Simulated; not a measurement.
Mulliken charges of `BSC(O)O` from ωB97M-V/def2-TZVPP (PBE0-D4/def2-TZVP geometry).

| atom | x (Å) | y (Å) | z (Å) | charge (e) |
| --- | --- | --- | --- | --- |
| B1 | -1.426 | 0.651 | 1.256 | -0.224 |
| S2 | 0.296 | 0.722 | 0.933 | -0.062 |
| C3 | 0.469 | -0.229 | -0.671 | 0.193 |
| O4 | 1.290 | -1.330 | -0.467 | -0.285 |
| O5 | 1.009 | 0.534 | -1.664 | -0.280 |
| H6 | -2.159 | 0.080 | 0.506 | 0.073 |
| H7 | -1.814 | 1.187 | 2.247 | 0.086 |
| H8 | -0.550 | -0.494 | -0.968 | 0.124 |
| H9 | 1.013 | -1.787 | 0.333 | 0.184 |
| H10 | 1.956 | 0.614 | -1.501 | 0.190 |

Question: By hand: the dipole of these point charges (1 e Å = 4.8032 D).

Answer: Σ q r = (-0.082, -0.171, 0.017) e Å, of length 0.190 e Å = 0.91 D.

Question: How does the dipole of the full density compare? (Best estimate.)

Answer: the program gave: (0.075, -0.203, 0.131) e Å, 1.22 D; the point charges give 0.75 times that, at 50° from its direction.

Point charges leave out the atoms' own dipoles, such as those of lone pairs, and Mulliken's split depends on the basis, so the two needn't agree.

Wall-clock times of runs on this molecule (10 atoms): PBE0-D4/def2-TZVPP single point, 2.6 s; wB97M-V/def2-TZVPP single point, 9.5 s; PBE0-D4/def2-TZVP relaxation, 33 s. They ran on 4 threads of Arm Neoverse V1. The hosts were shared, and the program was a development build.
